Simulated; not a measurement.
The numbers below are computed, except where a source is named.
Md3+, 98 electrons, occupied as [Rn] 5f12.

Code: a radial shooting solver on a logarithmic mesh with Libxc functionals. Model: scalar-relativistic Kohn-Sham, HCTH/407, spin-polarised, spherical densities, point nucleus; open shells are filled with parallel spins first (spin-orbit coupling, left out, can overturn this in heavy ions).

Energy parts (Ry):
total: -71339.1340
kinetic: 88202.2387
electron-nucleus: -184372.1485
Hartree: 25987.7198
exchange-correlation: -1156.9440

Orbitals (lengths in bohr, moments of r in powers of bohr; <r^-3> diverges for s and p1/2; r(90%) holds 90 % of the orbital's charge):
orbital,occ.,eigenvalue (Ry),<r^-3>,r(90%),<1/r>,<r^2>
1s down,1,-10781.07,-,0.0221,148.1,0.0001977
1s up,1,-10781.07,-,0.0221,148.1,0.0001977
2s up,1,-2094.880,-,0.0776,34.90,0.002917
2s down,1,-2094.878,-,0.0776,34.90,0.002917
2p up,3,-1671.725,71560,0.0779,27.27,0.002774
2p down,3,-1671.724,71570,0.0779,27.27,0.002774
3s up,1,-546.0229,-,0.188,12.70,0.01876
3s down,1,-545.9982,-,0.188,12.70,0.01876
3p up,3,-431.1630,18030,0.202,10.60,0.02105
3p down,3,-431.1365,18030,0.202,10.60,0.02105
3d up,5,-346.7683,1819,0.190,9.717,0.01768
3d down,5,-346.7468,1820,0.190,9.718,0.01768
4s up,1,-148.0476,-,0.392,5.567,0.08485
4s down,1,-148.0308,-,0.392,5.567,0.08486
4p up,3,-110.7159,4987,0.433,4.743,0.1022
4p down,3,-110.7013,4986,0.433,4.743,0.1022
4d up,5,-78.54199,467.0,0.457,4.278,0.1103
4d down,5,-78.52551,467.0,0.457,4.278,0.1103
4f up,7,-46.18915,108.1,0.458,3.939,0.1037
4f down,7,-46.16442,108.1,0.458,3.939,0.1037
5s up,1,-35.94901,-,0.781,2.583,0.3439
5s down,1,-35.87466,-,0.780,2.585,0.3435
5p up,3,-23.94313,1301,0.896,2.180,0.4471
5p down,3,-23.84977,1305,0.895,2.182,0.4465
5d up,5,-12.85409,102.8,1.05,1.835,0.5997
5d down,5,-12.74721,103.1,1.05,1.837,0.5991
6s up,1,-6.85393,-,1.71,1.103,1.628
6s down,1,-6.76191,-,1.72,1.098,1.640
6p up,3,-4.01864,206.3,2.18,0.8530,2.576
6p down,3,-3.95768,202.0,2.20,0.8464,2.611
5f up,7,-2.74344,13.19,1.61,1.297,1.254
5f down,5,-2.64039,13.09,1.63,1.290,1.278

The highest occupied level is 5f down at -35.924 eV. Spin moment in Bohr magnetons: 2. For comparison, the ionisation energy in NIST's Atomic Spectra Database is 40.0 eV (semi-empirical). In exact Kohn-Sham theory the highest level is minus the ionisation energy, but local and semilocal functionals leave it too shallow, through self-interaction and a potential that decays too fast; potentials with the right tail come closer. The density falls to 0.001 e/bohr^3 at r = 3.26 bohr.

Run time: the calculation behind this took 0.37 s of wall time on one thread (processor not recorded).
